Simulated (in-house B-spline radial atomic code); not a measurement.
Checks on a self-consistent run for Cm40+, [Ne] 3s2 (3p1/2)1 (3p3/2)4 3d10 4s2 4p6 4d10 4f11. Method: Dirac-Hartree-Fock, average of the jj configuration, Fermi nucleus of rms radius 5.81532 fm. Calculated with a B-spline radial code for spherical atoms.

```csv
orbital,q,ε (Eh),<1/r>,<r²>,small-component weight
1s1/2,2,-4809.91571,132.385,0.00023171,0.14072
2s1/2,2,-967.90047,33.8454,0.00337956,0.03353
2p1/2,2,-935.89103,33.7558,0.00231469,0.033634
2p3/2,4,-761.49156,23.9643,0.00346135,0.027993
3s1/2,2,-291.46101,12.3238,0.0216809,0.0117
3p1/2,1,-277.85927,12.2125,0.0195174,0.011631
3p3/2,4,-235.87828,9.63831,0.025236,0.01003
3d3/2,4,-213.42972,9.52216,0.0187996,0.0098815
3d5/2,6,-205.67184,9.01939,0.0203318,0.0094768
4s1/2,2,-114.54791,5.40981,0.0955833,0.0045066
4p1/2,2,-107.80722,5.34289,0.0941117,0.0044711
4p3/2,4,-95.97234,4.46144,0.115664,0.003875
4d3/2,4,-85.46614,4.30816,0.110769,0.0036786
4d5/2,6,-83.22344,4.13429,0.117171,0.0035366
4f5/2,4.7143,-69.91312,3.93305,0.100503,0.0032359
4f7/2,6.2857,-69.31891,3.87216,0.103024,0.0031842
```

Electron-electron repulsion V_ee = 7430.7660 hartree.

**Question.** What total energy follows from the eigenvalues?

**Answer.** The eigenvalues count the repulsion twice, so E = Σqε - V_ee = -22800.539 - 7430.766 = -30231.305 hartree; the run printed -30231.305.

**Question.** Does the Dirac virial theorem hold?

**Answer.** For a point nucleus E = -2c²Σq·w, with w the small-component weight. Here Σq·w = 0.80393 and c = 137.0360, so the ratio E/(-2c²Σq·w) is 1.001243; the finite nucleus accounts for the departure from 1.

**Question.** What diamagnetic shielding (Lamb formula) and susceptibility (Langevin formula) do the radii give?

**Answer.** σ = (α²/3)Σq<1/r> = 787.719/(3·137.036²) = 13982 ppm, and χ = -0.79199×10⁻⁶·Σq<r²> = -2.769×10⁻⁶ cm³/mol with Σq<r²> = 3.4962 bohr². Both are non-relativistic formulas without the paramagnetism of open shells; for so heavy an element the full relativistic shielding is larger by tens of per cent and can be twice as large.

Timing: the run behind this took 1.1 s of wall time on one thread (processor not recorded).
